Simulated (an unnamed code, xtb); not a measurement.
Species: BPH3, charge -1, multiplicity 1. SMILES: [BH-]P
Structure (B3LYP-D3(BJ)/def2-TZVP (unnamed code) minimum search):
```xyz
5

B     -0.4366    -0.7697    -1.1062
H      0.3490    -1.7016    -1.1904
P      0.1375     0.3107     0.2871
H     -0.9201     1.0489     0.8672
H      0.6912    -0.1591     1.5470
```
Charge -1, spin multiplicity 1.

Harmonic wavenumbers from GFN2-xTB (xtb, at its own minimum), cm⁻¹: 186, 658, 730, 793, 908, 1351, 2019, 2174, 2300.

Q: Give the harmonic wavenumbers at B3LYP-D3(BJ)/def2-TZVP (unnamed code, finite differences of forces, unscaled).

A: 331, 524, 665, 689, 856, 1152, 2056, 2368, 2393 cm⁻¹. Zero-point energy 15.8 kcal/mol.

Q: From these and the geometry, give the ideal-gas thermochemistry at 298.15 K and 1 atm (rigid rotor, harmonic oscillator).

A: Point group C1, rotational symmetry number 1. Rotational constants 119.3, 14.7, 13.63 GHz. S(trans) 37.33, S(rot) 20.14, S(vib) 2.75, S(elec, spin only) 0.00, S 60.2 cal/(mol K). H(298) - H(0) 2.95 kcal/mol; G - E(el) 0.8 kcal/mol.
